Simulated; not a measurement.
A set of 12 reactions (redistribution), with CCSD(T)/CBS values in kJ/mol:

```tsv
reaction	ΔE
`[CH3][Al]([NH2])[CH]=O` + `[Br][InH2]` → `[CH3][Al]([NH2])[Br]` + `O=[CH][InH2]`	-9.0
`BSBS` + `B[CH2][GeH3]` → `BCBS` + `B[S][GeH3]`	3.6
`[OH][Ga]([F])[SH]` + `C[N](C)[SbH2]` → `C[N](C)[Ga]([OH])[F]` + `[SH][SbH2]`	-26.1
`C=C[CH2][GeH2][F]` + `[NH2][Zn][CH2]F` → `C=C[CH2][GeH]([F])[F]` + `[CH3][Zn][NH2]`	-197.5
`C[O][SnH]([SH])[Cl]` + `CBCl` → `C[O][SnH]([CH3])[SH]` + `ClBCl`	26.6
`B[SiH2]B` + `BB[SiH2]C` → `B[SiH2]B[SiH2]C` + `BB`	2.4
`[CH3][Mo](=[O])(=[O])[F]` + `C#C[SiH](F)Cl` → `[O]=[Mo](=[O])([F])[F]` + `C#C[SiH](C)Cl`	20.3
`N[SiH](N)N` + `[SiH3][O][Mg][O][SiH3]` → `N[SiH](N)O[SiH3]` + `[NH2][Mg][O][SiH3]`	33.3
`[NH2][In]([NH2])[Br]` + `[SH][GeH2][Cl]` → `[NH2][In]([SH])[Br]` + `[NH2][GeH2][Cl]`	-49.6
`[OH][Hf]([OH])([OH])[OH]` + `C[S][Zn][Br]` → `[OH][Hf]([OH])([OH])[Br]` + `C[S][Zn][OH]`	64.2
`C[AsH][SiH3]` + `B[SiH2]BO` → `B[As](C)[SiH3]` + `OB[SiH3]`	-60.9
`C#[C][GaH][Cl]` + `B[SiH2][SiH3]` → `C#[C][GaH2]` + `B[SiH2][SiH2]Cl`	45.5
```

Isolated molecules relaxed with PBE0-D4/def2-TZVP; ΔE leaves out vibrations. CCSD(T)/CBS adds triple-zeta CCSD(T) − MP2 to the extrapolated MP2 energy (def2 sets, frozen cores). This one scheme is used for every species. Functionals use def2-TZVPP. B3LYP here is the variant with VWN-RPA as its local correlation; programs differ in this. def2 core potentials past Kr. For As, Br, Ga, Ge, Hf, In, Mg, Mo, Sb, Sn outer-core shells are correlated without core-valence functions, which leaves a few kJ/mol of doubt a bond. Scalar relativity is left out up to krypton. One conformer a species, not always the lowest. Close contacts that the SMILES don't draw, and that count in the energies: H···B 1.36 Å in `B[As](C)[SiH3]`; Cl···B 2.28 Å in `B[SiH2][SiH2]Cl`.

(1) Give the mean, mean absolute and largest difference (level minus CCSD(T)/CBS, kJ/mol) for: PBE-D4, r2SCAN-D4, PBE0-D4, B3LYP-D4, PBE, r2SCAN, PBE0, B3LYP, HF/def2-TZVPP, MP2/def2-TZVPP, HF/def2-QZVPP, SCS-MP2/def2-QZVPP, HF/CBS(def2), CCSD/CBS(def2). (An estimate is asked.)

The largest T1 diagnostic in the set is 0.025, for `[CH3][Mo](=[O])(=[O])[F]` (customary mark 0.02).

CCSD(T)/CBS is a level of theory with its own doubt, and the functionals carry their triple-zeta basis error, so these figures describe this set and don't rank the functionals.

## Answers

(1) Computed: 
| level | mean | mean absolute | largest |
| --- | --- | --- | --- |
| PBE-D4 | -4.8 | 8.1 | -25.7 |
| r2SCAN-D4 | -3.5 | 5.4 | -19.9 |
| PBE0-D4 | -3.2 | 5.3 | -16.9 |
| B3LYP-D4 | 0.0 | 5.3 | 12.9 |
| PBE | -3.5 | 7.2 | -25.2 |
| r2SCAN | -3.2 | 5.3 | -19.6 |
| PBE0 | -2.1 | 4.9 | -16.4 |
| B3LYP | 2.0 | 6.9 | 18.5 |
| HF/def2-TZVPP | 10.8 | 16.6 | 66.7 |
| MP2/def2-TZVPP | -5.3 | 6.2 | -14.9 |
| HF/def2-QZVPP | 10.9 | 16.4 | 67.4 |
| SCS-MP2/def2-QZVPP | -1.1 | 2.2 | -6.2 |
| HF/CBS(def2) | 10.9 | 16.3 | 67.5 |
| CCSD/CBS(def2) | 2.1 | 3.0 | 10.0 |

Wall-clock times of runs on species here (4 to 15 atoms): PBE-D4/def2-TZVPP single point (48 runs), 0.8 to 10 s each on 2 to 4 threads, plus one NVIDIA H100 GPU for 4 of the runs; B3LYP-D4/def2-TZVPP single point (48 runs), 1 to 13 s each on 2 to 4 threads, plus one NVIDIA H100 GPU for 4 of the runs; r2SCAN-D4/def2-TZVPP single point (48 runs), 1.4 to 15 s each on 2 to 4 threads, plus one NVIDIA H100 GPU for 4 of the runs; MP2/def2-QZVPP single point (41 runs), 3.1 to 55 s each on 2 to 4 threads, plus one NVIDIA H100 GPU for 4 of the runs; PBE0-D4/def2-TZVP relaxation (48 runs), 2.6 s to 5.3 min each on 2 to 4 threads, plus one NVIDIA H100 GPU for 4 of the runs; PBE0-D4/def2-TZVP vibrational analysis (40 runs), 12 s to 5.5 min each on 2 to 4 threads, plus one NVIDIA H100 GPU for one of the runs. They ran on various AMD EPYC, Arm Neoverse and Intel Xeon processors (where recorded). Some hosts and some GPUs were shared with other jobs. The program was a development build.
